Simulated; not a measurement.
The gradient vanishes at this geometry of CH5FSi2 (point group Cs).

```xyz
9

Si    -0.1596     0.5547     0.3405
Si     1.9594     0.3475     0.0991
F      2.6704    -0.8857    -0.6775
C     -1.5169    -0.5997    -0.2747
H     -0.5461     1.7791     1.0945
H      3.0000     1.2824     0.6007
H     -1.4157    -1.6022     0.1603
H     -2.4908    -0.1885     0.0255
H     -1.5008    -0.6873    -1.3686
```
Charge 0, spin multiplicity 1.

### Question
Is this stationary point a minimum or a saddle point for PBE/def2-TZVP, restricted? Give the evidence from the Hessian.

### Answer
Saddle of order 2, 241i, 106i cm⁻¹. Modes (cm⁻¹): 241i, 106i, 96, 266, 269, 386, 494, 637, 728, 764, 772, 826 (the lowest ones). The lowest imaginary mode moves mainly H5, H6. Stepping along it and relaxing lowers the energy by 15.69 kJ/mol: the bonds are kept (that point against this one: Si–Si 2.21 against 2.14 Å; sorted bond angles differing by up to 8°; C–Si–Si–F torsions 43° against 0°), and the point group is then C1 (minimum). Another start of this set ends 12.56 kJ/mol lower than the final point (F[SiH2]C=[SiH2]; C1).
